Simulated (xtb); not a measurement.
Cl4Sn, charge +1, doublet, at a GFN2-xTB geometry of the parent state (such geometries of metal compounds can be far from the true shape) (a state made from the parent by changing its charge; the spin is typed, not shown lowest).

Here is a job for xtb.
```
$ xtb mol.xyz --gfn 1 --chrg 1 --uhf 1 --json

# file mol.xyz
5

Cl    -1.80032643    -0.84416493    -1.18851803
Sn     0.00000000     0.00000000    -0.00000000
Cl    -0.31676548     2.26357933     0.37713794
Cl     1.94528107    -0.31513236    -1.21775939
Cl     0.17181084    -1.10428204     2.02913947
```

Question: What partial charges in atom order does GFN1-xTB (xtb) give?

Answer: Cl1 0.19, Sn2 0.25, Cl3 0.19, Cl4 0.19, Cl5 0.19

Question: Estimate the total energy that GFN1-xTB returns for this input.

Answer: -19.0629 Eh
